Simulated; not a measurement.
Reaction (ligand exchange at a B–C bond): `O=CBF` + `FCS` → `FBSCF` + `C=O`

Calculated with an electronic-structure code (gas phase, PBE0-D4/def2-TZVP geometries, no zero-point term in ΔE). CBS: MP2 limit from def2 TZ/QZ plus the TZ coupled-cluster correction, frozen cores. This one scheme is used for every species. DFT in def2-TZVPP. B3LYP here is the variant with VWN-RPA as its local correlation; programs differ in this. Each species was taken in one conformer, which may not be the lowest.

`O=CBF`:

Z-matrix (Å, degrees):
```
C
B 1 1.604
O 1 1.208 2 121.2
H 1 1.115 2 119.2 3 -180.0
F 2 1.315 1 117.7 3 -180.0
H 2 1.194 1 122.6 3 0.0
```

`FCS`:

Cartesian coordinates in Å:
```
F 1.291 -0.638 -0.515
C 0.188 0.175 -0.399
S -0.370 0.363 1.290
H -0.605 -0.238 -1.024
H 0.456 1.175 -0.746
H -0.960 -0.838 1.393
```

`FBSCF`:

Cartesian coordinates in Å:
```
F 0.718 -1.023 1.407
B 1.436 -0.476 0.440
S 0.671 0.434 -0.899
C -1.079 0.370 -0.448
F -1.423 1.416 0.364
H 2.624 -0.600 0.440
H -1.652 0.443 -1.374
H -1.294 -0.564 0.071
```

`C=O`:

Cartesian coordinates in Å:
```
C -0.001 -0.001 0.005
O 0.348 0.152 -1.128
H 0.597 0.374 0.860
H -0.943 -0.526 0.264
```

```tsv
level	ΔE (eV)
B3LYP-D4	-0.94
revPBE	-0.94
```

(1) What does CCSD(T)/CBS give? (Estimate.)

Largest T1 diagnostic among the species: 0.015.

Results:

(1) Computed: -0.92 eV. The listed levels differ from it by -0.02, -0.02 eV.

At CCSD(T), def2-SVP lies −0.04 eV from the extrapolated value and def2-TZVPP +0.00 eV. Leaving LDA and LC-ωPBE aside and taking each functional with its dispersion term where it has one, the values, not all of them listed here, spread over 0.11 eV, from r2SCAN-D4 to CAM-B3LYP-D4. LDA lies −0.04 eV from PBE without D4.

CCSD(T)/CBS has its own doubt, a few kJ/mol and more with outer-core shells, so smaller differences from it don't rank the levels.

Wall times of runs on species here (4 to 8 atoms): CCSD(T)/def2-SVP single point (4 runs), 0.3 to 4.9 s each; CAM-B3LYP-D4/def2-TZVPP single point (4 runs), 0.4 to 5.5 s each; LC-wPBE/def2-TZVPP single point (3 runs), 1.1 to 4.2 s each; r2SCAN-D4/def2-TZVPP single point (4 runs), 0.75 to 6.5 s each; CCSD(T)/def2-TZVPP single point (4 runs), 1 s to 2.3 min each; PBE0-D4/def2-TZVP vibrational analysis (4 runs), 4 s to 2.3 min each. They ran on 2 threads of Arm Neoverse V1 or Intel Xeon Platinum 8488C (where recorded). Some hosts were shared, so the times are rough. The program was a development build.
